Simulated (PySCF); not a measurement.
NICS in rings of unrelated molecules.

Probes without a nucleus sit at each ring's centroid and 1 Å off its mean plane on both sides; NICS is minus the shielding there, NICSzz its component along the normal. Level: GIAO PBE0/pcSseg-1 (PySCF, non-relativistic, gas phase) on the GFN2-xTB geometries, one conformer each. Atom numbers follow the mapped SMILES.

**Question.** Order these rings by mean NICS(1)zz, lowest (most negative) first (ppm).
A. ring C4–N5–C6–N7–N8 in `[SiH3:1][CH2:2][SiH2:3][c:4]1[n:5][cH:6][n:7][nH:8]1`
B. ring C3–C4–N5–Si6–N7 in `[CH:1]#[C:2][C@@H:3]1[CH2:4][NH:5][SiH2:6][N:7]1[CH2:8][CH2:9][CH3:10]`
C. ring C3–C4–N5–N6–N12 in `[CH3:1][O:2][c:3]1[cH:4][n:5][n:6]([CH2:7][C:8]([F:9])([F:10])[F:11])[n:12]1`
D. ring N3–C4–C5–C10–N11 in `[CH3:1][CH2:2][N:3]1[CH2:4][C@@H:5]([C:6]([F:7])([F:8])[F:9])[CH:10]=[N:11]1`
E. ring C3–C4–C5–C6–Si7–O8 in `[SiH3:1][O:2][C:3]1=[CH:4][CH:5]=[CH:6][SiH2:7][O:8]1`
F. ring C5–C6–C7–C8–O9 in `[CH3:1][C:2]([CH3:3])([CH3:4])[c:5]1[cH:6][cH:7][cH:8][o:9]1`
G. ring C4–C5–C6–C7–C8–C10 in `[O:1]=[C:2]([F:3])[c:4]1[cH:5][cH:6][cH:7][c:8]([Cl:9])[cH:10]1`

**Answer.** A (-34.3), C (-29.1), G (-26.5), F (-25.2), D (-3.6), B (-2.1), E (2.9).

```tsv
SMILES	ring	NICS(0)	NICS(1)	NICS(1)zz	HOMA	rms pucker (Å)	ring atoms with four or more neighbours
[SiH3]C[SiH2]c1ncn[nH]1	5-membered ring with 3 N; formal bonds all aromatic	-13.5	-12.7	-34.3	0.96	0.00	0
COc1cnn(CC(F)(F)F)n1	5-membered ring with 3 N; formal bonds all aromatic	-12.9	-12.1	-29.1	0.95	0.00	0
O=C(F)c1cccc(Cl)c1	6-membered carbocycle; formal bonds all aromatic	-9.0	-11.0	-26.5	0.99	0.00	0
CC(C)(C)c1ccco1	5-membered ring with O; formal bonds all aromatic	-11.6	-10.1	-25.2	0.45	0.00	0
CCN1C[C@@H](C(F)(F)F)C=N1	5-membered ring with 2 N; formal bonds 1 double, 4 single	-3.6	-3.1	-3.6	–	0.03	2
C#C[C@@H]1CN[SiH2]N1CCC	5-membered ring with 2 N and Si; formal bonds all single	-8.0	-3.0	-2.1	–	0.15	3
[SiH3]OC1=CC=C[SiH2]O1	6-membered ring with O and Si; formal bonds 2 double, 4 single	0.8	-0.5	2.9	–	0.00	1
```

NICS(0) gives another order. The isotropic NICS(1) gives the same order. Over the 4 rings with a HOMA value its correlation coefficient with NICS(1)zz is -0.55. HOMA uses Krygowski's 1993 parameters; it is left out where a ring has a four-coordinate atom, a triple bond, no multiple bond or a kind of bond without parameters. NICS(1) and NICS(1)zz are means over the two faces.

Time and hardware: 7 timed runs behind this (PBE0/pcSseg-1 NMR shielding; inputs of 14 to 24 atoms) took 34 s to 2.7 min of wall time each (median 92 s), on one thread of various Arm Neoverse and Intel Xeon processors (where recorded). Some hosts were shared with other jobs, which can slow a run.
